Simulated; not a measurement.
`CC[O][InH2]` + CH₃NH₂ → `C[NH][InH2]` + `CCO` at 400 K and 1 bar (ligand exchange at the In–O bond).

Computed with an electronic-structure code on PBE0-D4/def2-TZVP structures; ΔE is electronic, products minus reactants. CCSD(T)/CBS adds triple-zeta CCSD(T) − MP2 to the extrapolated MP2 energy (def2 sets, frozen cores). Elements past krypton have def2 core potentials. For In outer-core shells are correlated without core-valence functions, which leaves a few kJ/mol of doubt a bond. One conformer a species, not always the lowest.

| species | CCSD(T)/CBS energy (Eh) | H − E (kJ/mol) | S (J/(mol·K)) |
| --- | --- | --- | --- |
| `CC[O][InH2]` | -345.28422 | 245.7 | 384.5 |
| CH₃NH₂ | -95.75281 | 185.4 | 256.0 |
| `C[NH][InH2]` | -286.14916 | 199.0 | 346.0 |
| `CCO` | -154.88256 | 231.6 | 290.7 |

H − E and S are ideal-gas, rigid-rotor, harmonic terms from PBE0-D4/def2-TZVP, for one conformer and one mirror image of each species. 1 Eh = 2625.50 kJ/mol, R = 8.31446 J/(mol·K).

Q: By hand: ΔE, ΔH, ΔS and ΔG.

A: ΔE = (-286.14916) + (-154.88256) − (-345.28422) − (-95.75281) = 0.00531 Eh = 13.9 kJ/mol. Δ(H − E) = 199.0 + 231.6 − 245.7 − 185.4 = -0.5, so ΔH = 13.4 kJ/mol. ΔS = 346.0 + 290.7 − 384.5 − 256.0 = -3.8 J/(mol·K). ΔG = 13.4 − 400 × (-3.8)/1000 = 14.9 kJ/mol.

Q: By hand: the equilibrium constant, and the temperature at which ΔG would vanish if ΔH and ΔS stayed fixed.

A: log₁₀ K = −ΔG/(RT ln 10) = -1.9. ΔH and −TΔS have one sign here, so there is no such temperature. One of them is within its doubt of zero, so this could turn.

The number of gas molecules stays the same, so ΔS is small and ΔH decides. A doubt of 5 kJ/mol in ΔE shifts log₁₀ K by 0.7 here. Other conformers and mirror images would add mixing entropy, several J/(mol·K) or more a flexible species. Modes under 60 cm⁻¹, often nearly free rotors, make the harmonic entropy too high. These are equilibria of isolated gas molecules and say nothing of rates. Largest T1 diagnostic: 0.016 (customary marks: 0.02 for closed shells, 0.045 for open ones).

Wall times of runs on species here (7 to 11 atoms): PBE0-D4/def2-TZVP relaxation (4 runs), 4.4 to 37 s each; PBE0-D4/def2-TZVP vibrational analysis (4 runs), 25 s to 5.3 min each. They ran on 2 threads (processor not recorded). The program was a development build.
